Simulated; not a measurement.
Isoelectronic series with 39 electrons, all held in the configuration [Kr] 4d3, which need not be the ground one along the series. All-electron calculation, scalar-relativistic Kohn-Sham, BLYP, spin-polarised, spherical densities, point nucleus; open shells are filled with parallel spins first (spin-orbit coupling, left out, can overturn this in heavy ions). Program: a radial shooting solver on a logarithmic mesh with Libxc functionals. Total energies (hartree) and orbital eigenvalues (eV) (* marks an orbital that is empty in some or all of the ions):

ion,E (hartree),4f up*,4d down*,4d up,4p down,4p up,4s down
Rf65+,-34931.1501,-4099.566,-4473.230,-4487.496,-4960.452,-4974.672,-5625.612
Db66+,-35777.5132,-4220.246,-4601.498,-4615.960,-5103.016,-5117.429,-5801.010
Sg67+,-36639.8685,-4342.651,-4731.615,-4746.272,-5247.819,-5262.427,-5980.412
Bh68+,-37518.7054,-4466.780,-4863.583,-4878.437,-5394.876,-5409.679,-6163.942
Hs69+,-38414.5518,-4592.634,-4997.406,-5012.458,-5544.200,-5559.200,-6351.739
Mt70+,-39327.9783,-4720.213,-5133.087,-5148.337,-5695.806,-5711.004,-6543.950
Ds71+,-40259.6036,-4849.518,-5270.628,-5286.079,-5849.709,-5865.105,-6740.734
Rg72+,-41210.1011,-4980.549,-5410.034,-5425.686,-6005.921,-6021.518,-6942.264
Cn73+,-42180.2054,-5113.305,-5551.308,-5567.161,-6164.459,-6180.257,-7148.730
Mc76+,-45216.6221,-5521.927,-5986.358,-6002.826,-6654.169,-6670.580,-7799.906
Lv77+,-46274.0691,-5661.584,-6135.127,-6151.803,-6822.154,-6838.772,-8028.392
Ts78+,-47356.0853,-5802.967,-6285.776,-6302.662,-6992.536,-7009.363,-8263.075
Og79+,-48464.0273,-5946.073,-6438.307,-6455.403,-7165.332,-7182.369,-8504.300

Estimate the row of Fl75+.

Answer. E (hartree) -44182.5345; 4f up* -5383.994; 4d down* -5839.467; 4d up -5855.729; 4p down -6488.568; 4p up -6504.773; 4s down -7577.314.

Run times: 14 timed runs behind this took 0.25 to 0.27 s of wall time each (median 0.26 s), on one thread (processor not recorded).
